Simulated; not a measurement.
Bonds to the group Y in Y-Sn(N(CH3)2)3. Gas-phase values, no solvent. Each species was relaxed from one start; no search for lower structures was made at this level. In the def2 sets, heavy atoms carry core potentials. Strings in code marks are SMILES.

Level of theory: CAM-B3LYP-D3(BJ)/def2-SVP // PBE0-D3(BJ)/def2-SVP. All candidates: neutral, multiplicity 1.

- HOMO–LUMO gap = 8.40 eV
- HOMO = -7.07 eV
- LUMO = 1.33 eV

Task: Which member has these values?
(A) `CCC[CH2][Sn]([N](C)C)([N](C)C)[N](C)C`
(B) `C[N](C)[Sn]([c]1ccccc1)([N](C)C)[N](C)C`
(C) `C=[CH][Sn]([N](C)C)([N](C)C)[N](C)C`
(D) `C[N](C)[Sn]([CH2]C(F)(F)F)([N](C)C)[N](C)C`

Result: D, `C[N](C)[Sn]([CH2]C(F)(F)F)([N](C)C)[N](C)C`. The others give `CCC[CH2][Sn]([N](C)C)([N](C)C)[N](C)C`: 8.51 eV, -6.92 eV, 1.59 eV; `C[N](C)[Sn]([c]1ccccc1)([N](C)C)[N](C)C`: 7.42 eV, -6.88 eV, 0.54 eV; `C=[CH][Sn]([N](C)C)([N](C)C)[N](C)C`: 7.58 eV, -6.87 eV, 0.71 eV
